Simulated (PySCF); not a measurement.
Nuclear repulsion and electron count by hand

System: HClSi, triplet, geometry from GFN2-xTB (the spin is typed, not shown lowest). Level: WB97X/6-31G* (PySCF). Sums are taken with unrounded values, so a last digit can differ.

Coordinates (Å):

```
atom         x         y         z
----  --------  --------  --------
Si1    0.86396  -0.22611   0.58191
H2     2.08188  -0.47766  -0.16156
Cl3   -0.83396   0.21430  -0.46972
```

Problem. Work out the nuclear repulsion energy and the numbers of alpha and beta electrons.

Solution. In atomic units each pair adds Z_i Z_j / r_ij, with r in bohr (1 bohr = 0.529177 Å).
| pair | r (Å) | r (bohr) | Z_i Z_j | term (Eh) |
|---|---|---|---|---|
| Si1-H2 | 1.4489 | 2.7381 | 14 | 5.1131 |
| Si1-Cl3 | 2.0452 | 3.8649 | 238 | 61.5802 |
| H2-Cl3 | 3.0126 | 5.6930 | 17 | 2.9861 |
The sum is 69.6795 Eh; PySCF gives 69.6795 Eh. The atomic numbers add up to 32, so at charge +0 there are 32 electrons; multiplicity 3 means 2 unpaired, so 17 alpha and 15 beta.
